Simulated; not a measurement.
Species: Db13+. Configuration: [Rn] 5f6.

Calculated with a radial shooting solver on a logarithmic mesh with Libxc functionals: Dirac Kohn-Sham, revPBE, spin-unpolarised, spherical densities, point nucleus; open shells are shared between the two j in proportion to 2j + 1.

Energy parts (eV):
total: -1081392.20
kinetic: 1465827.73
electron-nucleus: -2899480.73
Hartree: 368802.35
exchange-correlation: -16541.56

Orbitals (lengths in bohr, moments of r in powers of bohr; <r^-3> diverges for s and p1/2; r(max) is where P^2 peaks):
orbital     occ.  eigenvalue (eV)      <r>    r(max)      <r^2>  <r^-3>  small-component weight
1s1/2          2        -162083.0  0.01100  0.006165  0.0001742       -                1.76e-01
2s1/2          2        -32150.93  0.04529   0.03895   0.002510       -                4.28e-02
2p1/2          2        -31099.78  0.03589   0.02651   0.001671       -                4.29e-02
2p3/2          4        -23507.87  0.04811   0.03735   0.002826   57740                3.38e-02
3s1/2          2        -8645.698   0.1191    0.1112    0.01643       -                1.49e-02
3p1/2          2        -8176.002   0.1111    0.1021    0.01456       -                1.49e-02
3p3/2          4        -6366.569   0.1328    0.1232    0.02056   15210                1.22e-02
3d3/2          4        -5679.132   0.1136   0.09372    0.01517    2741                1.21e-02
3d5/2          6        -5347.464   0.1197   0.09905    0.01671    1928                1.15e-02
4s1/2          2        -2564.722   0.2562    0.2463    0.07431       -                5.70e-03
4p1/2          2        -2346.918   0.2528    0.2415    0.07301       -                5.58e-03
4p3/2          4        -1843.974   0.2934    0.2808    0.09783    4325                4.55e-03
4d3/2          4        -1516.594   0.2858    0.2669    0.09406   753.2                4.33e-03
4d5/2          6        -1430.454   0.2970    0.2774     0.1013   512.5                4.10e-03
4f5/2          6        -1000.041   0.2774    0.2291    0.08906   136.3                3.76e-03
4f7/2          8        -975.3676   0.2826    0.2336    0.09232   125.0                3.66e-03
5s1/2          2        -811.8736   0.5112    0.4950     0.2922       -                2.09e-03
5p1/2          2        -719.2162   0.5232    0.5030     0.3074       -                1.98e-03
5p3/2          4        -579.4106   0.6010    0.5771     0.4048    1207                1.59e-03
5d3/2          4        -446.0497   0.6387    0.6009     0.4610   189.5                1.38e-03
5d5/2          6        -424.7564   0.6617    0.6222     0.4944   127.5                1.31e-03
5f5/2    2.57143        -267.6456   0.7590    0.6775     0.6608   25.79                9.64e-04
5f7/2    3.42857        -263.0906   0.7714    0.6886     0.6821   23.51                9.37e-04
6s1/2          2        -307.6886   0.9973    0.9652      1.103       -                7.02e-04
6p1/2          2        -272.7908    1.051     1.011      1.227       -                6.37e-04
6p3/2          4        -235.6994    1.192     1.153      1.575   324.3                5.18e-04

The highest occupied level is 6p3/2 at -235.70 eV. The density falls to 0.001 e/bohr^3 at r = 2.38 bohr. For comparison, the ionisation energy in NIST's Atomic Spectra Database is 274 eV (theoretical). In exact Kohn-Sham theory the highest level is minus the ionisation energy, but local and semilocal functionals leave it too shallow, through self-interaction and a potential that decays too fast; potentials with the right tail come closer. Summed over all electrons, <r^2> = 25.90 bohr^2, which gives a Langevin (diamagnetic) susceptibility term of -20.5 x 10^-6 cm^3/mol.

Beside tabulated values, note that spin-unpolarised runs miss the spin-polarisation part of the exchange energy of open shells.

Timing: the run behind this took 0.27 s (wall time) on one thread (processor not recorded).
